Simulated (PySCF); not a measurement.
Here is a job for PySCF.
```python
from pyscf import gto, scf, solvent

mol = gto.Mole()
mol.atom = '''
    Ge   -0.058211   -0.064448    0.264116
    C     1.836622   -0.349641   -0.209762
    O    -1.164557   -0.873434   -0.841280
    O    -0.452186    1.606728    0.016823
    H    -0.450056   -0.450070    1.679612
    H     1.967538   -0.200654   -1.278375
    H     2.457877    0.367948    0.314513
    H     2.172773   -1.349419    0.048922
    H    -1.092075   -1.820241   -0.921203
    H    -1.279078    1.746265   -0.440957
'''
mol.basis = '6-31g'
mol.charge = 0
mol.spin = 0
mol.verbose = 4
mol.build()

mf = scf.RHF(mol)
mf = mf.PCM()
mf.with_solvent.method = 'IEF-PCM'
mf.with_solvent.eps = 1.8819
mf.with_solvent.vdw_scale = 1.1
mf.kernel()
mf.analyze()
```

What dipole moment does HF/6-31G, IEF-PCM(n-hexane) in PySCF give?

3.34 D

What HOMO energy does HF/6-31G, IEF-PCM(n-hexane) give?

-11.48 eV

Estimate the nuclear repulsion energy that HF/6-31G, IEF-PCM(n-hexane) returns for this input.

317.4806 Eh

Predict the total energy from HF/6-31G, IEF-PCM(n-hexane).

-2266.096246 Ha

Roughly what does it cost on one core?

around 40 core-seconds (rough).
